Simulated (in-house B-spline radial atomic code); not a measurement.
Orbital energies and mean radii along the 94-electron series, configuration [Rn] 5f8. The effective charge is n√(-2ε), a non-relativistic measure. Computed with a B-spline radial code for spherical atoms: Dirac-Hartree-Fock, average of the configuration, finite nuclei.

For ions that NIST doesn't list, the configuration is carried over from the isoelectronic series.

| ion | Z | energy of 6s1/2 (Eh) | mean radius of 6s1/2 (bohr) | energy of 5d3/2 (Eh) | mean radius of 5d3/2 (bohr) | energy of 5f5/2 (Eh) | mean radius of 5f5/2 (bohr) | energy of 6p1/2 (Eh) | mean radius of 6p1/2 (bohr) | effective charge of 6s1/2 |
| --- | --- | --- | --- | --- | --- | --- | --- | --- | --- | --- |
| Bh13+ | 107 | -12.306 | 0.97606 | -18.046 | 0.62037 | -10.642 | 0.73258 | -10.762 | 1.0229 | 29.766 |
| Hs14+ | 108 | -13.44 | 0.95006 | -19.488 | 0.60797 | -11.833 | 0.71141 | -11.835 | 0.99323 | 31.108 |
| Mt15+ | 109 | -14.619 | 0.92538 | -20.979 | 0.59604 | -13.07 | 0.6917 | -12.951 | 0.96522 | 32.443 |
| Ds16+ | 110 | -15.842 | 0.90186 | -22.518 | 0.58456 | -14.351 | 0.6733 | -14.111 | 0.9387 | 33.773 |
| Rg17+ | 111 | -17.11 | 0.87941 | -24.103 | 0.57352 | -15.678 | 0.65604 | -15.317 | 0.91352 | 35.099 |
| Cn18+ | 112 | -18.423 | 0.85797 | -25.735 | 0.56288 | -17.048 | 0.63982 | -16.568 | 0.88956 | 36.421 |
| Fl20+ | 114 | -21.187 | 0.81777 | -29.139 | 0.54273 | -19.92 | 0.61007 | -19.208 | 0.84491 | 39.057 |
| Mc21+ | 115 | ? | ? | ? | ? | ? | ? | ? | ? | ? |
| Lv22+ | 116 | ? | ? | ? | ? | ? | ? | ? | ? | ? |
| Ts23+ | 117 | ? | ? | ? | ? | ? | ? | ? | ? | ? |
| Og24+ | 118 | -27.286 | 0.74643 | -36.498 | 0.50645 | -26.178 | 0.55923 | -25.066 | 0.76633 | 44.324 |

(1) Fill in the row of Mc21+.

(2) Fill in the row of Lv22+.

(3) Fill in the row of Ts23+.

(4) How does the screening of 6s1/2 change?

Answers

(1) energy of 6s1/2 (Eh): -22.64; mean radius of 6s1/2 (bohr): 0.79888; energy of 5d3/2 (Eh): -30.91; mean radius of 5d3/2 (bohr): 0.53319; energy of 5f5/2 (Eh): -21.42; mean radius of 5f5/2 (bohr): 0.59637; energy of 6p1/2 (Eh): -20.599; mean radius of 6p1/2 (bohr): 0.82403; effective charge of 6s1/2: 40.374.

(2) energy of 6s1/2 (Eh): -24.14; mean radius of 6s1/2 (bohr): 0.78074; energy of 5d3/2 (Eh): -32.727; mean radius of 5d3/2 (bohr): 0.52397; energy of 5f5/2 (Eh): -22.964; mean radius of 5f5/2 (bohr): 0.58337; energy of 6p1/2 (Eh): -22.038; mean radius of 6p1/2 (bohr): 0.80402; effective charge of 6s1/2: 41.69.

(3) energy of 6s1/2 (Eh): -25.689; mean radius of 6s1/2 (bohr): 0.76327; energy of 5d3/2 (Eh): -34.589; mean radius of 5d3/2 (bohr): 0.51506; energy of 5f5/2 (Eh): -24.55; mean radius of 5f5/2 (bohr): 0.571; energy of 6p1/2 (Eh): -23.527; mean radius of 6p1/2 (bohr): 0.78481; effective charge of 6s1/2: 43.007.

(4) Z less the effective charge goes from 77.23 at Z = 107 to 73.68 at Z = 118.

Cost: 11 timed runs behind this took 1 to 2.6 s of wall time each (median 1.5 s), on one thread (processor not recorded).
